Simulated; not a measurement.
Values are calculated unless marked as measured or tabulated.
All-electron atom: At II in [Xe] 4f14 5d8.5 6s2 6p5.5 (fractional occupations, a model configuration). Code: a radial shooting solver on a logarithmic mesh with Libxc functionals. Model: scalar-relativistic Kohn-Sham, PBE, spin-polarised, spherical densities, point nucleus; open shells are filled with parallel spins first (spin-orbit coupling, left out, can overturn this in heavy ions).

Normalised radial functions P(r) = r R(r), r in bohr:

| r | 5p down | 5d down |
|---|---|---|
| 0.0005893 | 0.0015 | 0.0000 |
| 0.0009224 | 0.0031 | 0.0000 |
| 0.001455 | 0.0066 | 0.0000 |
| 0.002278 | 0.0136 | 0.0001 |
| 0.003565 | 0.0278 | 0.0004 |
| 0.005625 | 0.0563 | 0.0015 |
| 0.008804 | 0.1081 | 0.0048 |
| 0.01378 | 0.1923 | 0.0150 |
| 0.02174 | 0.2993 | 0.0447 |
| 0.03403 | 0.3500 | 0.1160 |
| 0.05326 | 0.1885 | 0.2499 |
| 0.08403 | -0.2527 | 0.3902 |
| 0.1315 | -0.4761 | 0.2896 |
| 0.2059 | 0.1618 | -0.2285 |
| 0.3248 | 0.6990 | -0.5755 |
| 0.5084 | -0.3354 | 0.0904 |
| 0.7957 | -1.2685 | 0.9988 |
| 1.255 | -0.7102 | 0.9129 |
| 1.965 | -0.1198 | 0.3279 |
| 3.075 | -0.0048 | 0.0447 |
| 4.852 | 0.0000 | 0.0015 |
| 7.595 | 0.0000 | 0.0000 |

5p down: eigenvalue -133.81 eV, 3 radial nodes at r = 0.0662, 0.190, 0.458 bohr, <r> = 0.887 bohr, 90 % of the charge inside 1.27 bohr. 5d down: eigenvalue -55.135 eV, 2 radial nodes at r = 0.174, 0.489 bohr, <r> = 1.09 bohr, 90 % of the charge inside 1.62 bohr.

Time and hardware: the run behind this took 0.42 s of wall time on one thread (processor not recorded).
